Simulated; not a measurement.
Energy difference R1 + R2 → P1, each structure at its B3LYP-D3(BJ)/def2-TZVP stationary point, reached from a drawn start (curvature not checked).
R1, BrH3Si (SMILES [SiH3]Br) (charge 0, multiplicity 1):
```xyz
5

Si    -0.09736    -0.09736    -0.09736
Br     1.19313     1.19313     1.19313
H      0.77837    -0.93707    -0.93707
H     -0.93707     0.77837    -0.93707
H     -0.93707    -0.93707     0.77837
```
P1, BrH6NSi (SMILES Br.N[SiH3]) (charge 0, multiplicity 1):
```tsv
atom	x (Å)	y (Å)	z (Å)
Si	1.0112	0.5032	0.3212
Br	-3.0590	-0.1171	0.5529
H	2.4316	0.4143	-0.0978
H	0.5282	1.8813	0.1058
H	0.8983	0.1034	1.7376
N	-0.0527	-0.5554	-0.5908
H	-0.1600	-0.3537	-1.5774
H	0.0870	-1.5517	-0.4756
H	-1.6845	-0.3243	0.0241
```
R2: NH3 (SMILES N), charge 0, multiplicity 1.

P less R. No zero-point or thermal terms; no spin–orbit coupling. One arrangement of each flexible species, with no search for the lowest. No counterpoise correction.

Cores are frozen in the correlated methods. In cc and def2 sets filled d and f shells under p-block atoms count as core. CBS(a, b) extrapolates the correlation energy as X⁻³ and adds the Hartree–Fock energy of set b.

Codes used: unnamed code (Gaussian orbitals). Each number belongs to the level named beside it.

### Question
What reaction energy does CCSD(T)/CBS(def2-TZVPPD, def2-QZVPPD) give?

### Answer
27 kJ/mol

### Question
Give the reaction energy at the level CAM-B3LYP/def2-TZVPPD.

### Answer
22 kJ/mol

### Question
Give the reaction energy at the level wB97M-V/def2-TZVPPD.

### Answer
26 kJ/mol

The program is a quantum-chemistry and plane-wave code.
